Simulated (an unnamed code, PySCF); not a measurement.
System: C₄H₁₀OSe, net charge 0, singlet state. SMILES: OCCCC[SeH]
Geometry: optimised at B3LYP-D3(BJ)/def2-TZVP (unnamed code).

Harmonic wavenumbers (cm⁻¹) at HF/6-31G* with LANL2DZ past Ar (unnamed code, at its own minimum) and at B3LYP-D3(BJ)/def2-TZVP (PySCF, at the structure above). 6-31G* holds six Cartesian d functions. LANL2DZ carries core potentials. Modes are numbered in rising order, 42 in all, and paired by that order; shown are modes over 250 cm⁻¹ that lie over 6 % from every other mode at both levels, one of each degenerate set, at most eight drawn at random. The second level is harmonic too, so this factor is not the one that brings values to measured fundamentals.

| mode | HF/6-31G* with LANL2DZ past Ar (x) | B3LYP-D3(BJ)/def2-TZVP (y) |
|---|---|---|
| 6 | 279 | 264 |
| 9 | 538 | 503 |
| 10 | 671 | 630 |
| 11 | 750 | 703 |
| 12 | 818 | 763 |
| 33 | 2433 | 2395 |
| 42 | 4103 | 3795 |

Q: Fit one scale factor, y = λ·x, by least squares, and use it for mode 8, which lies at 354 cm⁻¹ at HF/6-31G* with LANL2DZ past Ar.

A: λ = Σxy/Σx² = 23316304/24803248 = 0.9401; the rows scatter about it by 47 cm⁻¹ (root mean square). Prediction for mode 8: 333 cm⁻¹. The wavenumber at B3LYP-D3(BJ)/def2-TZVP is 327 cm⁻¹, so the fit misses by +6 cm⁻¹, against +27 cm⁻¹ without it. The fit is meant for this molecule alone.
